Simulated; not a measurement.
Q: Valence configurations of neutral rutherfordium (all share [Rn]). Method: scalar-relativistic Kohn-Sham, PBE, spin-polarised, spherical densities, point nucleus; open shells are filled with parallel spins first (spin-orbit coupling, left out, can overturn this in heavy ions); computed with a radial shooting solver on a logarithmic mesh with Libxc functionals. Order these by energy: 5f14 6d2 7s1.5 7p0.5; 5f13 6d1 7s2 7p2; 5f14 7s1 7p3; 5f14 6d1 7s2 7p1; 5f13 6d3 7s2; 5f12 6d4 7s2; 5f14 6d2 7s1 7p1; 5f14 6d2 7s2; 5f12 6d4 7s1.5 7p0.5; 5f13 6d4 7s1.

A: From the lowest, in eV above it: 5f14 6d2 7s2 0.000; 5f14 6d1 7s2 7p1 1.560; 5f14 6d2 7s1.5 7p0.5 1.889; 5f14 6d2 7s1 7p1 3.669; 5f14 7s1 7p3 8.952; 5f13 6d3 7s2 16.551; 5f13 6d4 7s1 17.936; 5f13 6d1 7s2 7p2 23.025; 5f12 6d4 7s2 36.580; 5f12 6d4 7s1.5 7p0.5 38.481. NIST lists [Rn] 5f14 6d2 7s2 as the ground configuration; this level of theory agrees among the configurations tried. The energies are those of spherical high-spin densities, not of single terms.

Run times: 10 timed runs behind this needed 0.44 to 0.47 s of wall time each (median 0.46 s), on one thread (processor not recorded).
